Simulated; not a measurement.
Reactions of AlH5OSi (`[OH][AlH][SiH3]`).

Calculated with an electronic-structure code (gas phase, PBE0-D4/def2-TZVP geometries, no zero-point term in ΔE). CBS: MP2 limit from def2 TZ/QZ plus the TZ coupled-cluster correction, frozen cores. This one scheme is used for every species. Functionals use def2-TZVPP. B3LYP here is the variant with VWN-RPA as its local correlation; programs differ in this. Elements past krypton have def2 core potentials. For Br, In outer-core shells are correlated without core-valence functions, which leaves a few kJ/mol of doubt a bond. Scalar relativity is left out up to krypton. Each species was taken in one conformer, which may not be the lowest. Close contacts that the SMILES don't draw, and that count in the energies: H···Al 1.82 Å in `[AlH2][SiH2][O][AlH][SiH3]`; O···B 1.68 Å in `BCO`; F···Al 2.04 Å in `[OH][AlH][S]BF`; Br···Al 2.72 Å in `[OH][AlH][CH2]Br`.

```tsv
reaction	B3LYP-D4 (kJ/mol)	HF/CBS(def2) (kJ/mol)	CCSD/CBS(def2) (kJ/mol)
`[OH][AlH][SiH3]` + `CB(C)S` → `CB(S)C[SiH3]` + `[OH][AlH2]`	-1	-2	-2
`[OH][AlH][SiH3]` + `BCO[SiH2][AlH2]` → `[AlH2][SiH2][O][AlH][SiH3]` + `BCO`	-58	10	-63
`[OH][AlH][SiH3]` + `[SiH3][CH2][InH2]` → `[SiH3][CH2][AlH][SiH3]` + `[OH][InH2]`	82	90	85
`[OH][AlH][SiH3]` + `OCF` → `[OH][AlH][O]CF` + SiH₄	-144	-158	-142
`[OH][AlH][SiH3]` → `[OH][AlH2]` + `[SiH2]`	238	218	237
`[OH][AlH][SiH3]` + `FBS` → `[OH][AlH][S]BF` + SiH₄	-115	-117	-124
`[OH][AlH][SiH3]` + `N[SiH3]` → `[OH][AlH][NH][SiH3]` + SiH₄	-102	-112	-103
`[OH][AlH][SiH3]` + HBr → `[SiH3][AlH][Br]` + H₂O	-25	-33	-33
`[OH][AlH][SiH3]` + `CBr` → `[OH][AlH][CH2]Br` + SiH₄	-2	-1	-3
`[OH][AlH][SiH3]` + `NCCO` → `OCCN[SiH3]` + `[OH][AlH2]`	-41	-51	-39
```

**Question.** Give the CCSD(T)/CBS values in the same order. (Estimate.)

**Answer.** Computed: -3, -77, 83, -141, 242, -127, -102, -33, -5, -38 kJ/mol.

Largest T1 diagnostic: 0.017, for `[OH][InH2]`.

Wall-clock times of runs on species here (2 to 14 atoms): PBE0-D4/def2-TZVPP single point (25 runs), 0.2 to 7.5 s each on 2 to 4 threads; B3LYP-D4/def2-TZVPP single point (25 runs), 0.25 to 14 s each on 2 to 4 threads; CCSD(T)/def2-TZVPP single point (25 runs), 0.3 s to 15 min each on 2 to 4 threads, plus one NVIDIA H100 GPU for one of the runs; PBE0-D4/def2-TZVP vibrational analysis (21 runs), 0.8 s to 5 min each on 2 to 4 threads. They ran on various AMD EPYC, Arm Neoverse and Intel Xeon processors (where recorded). Some hosts and some GPUs were shared with other jobs. The program was a development build.
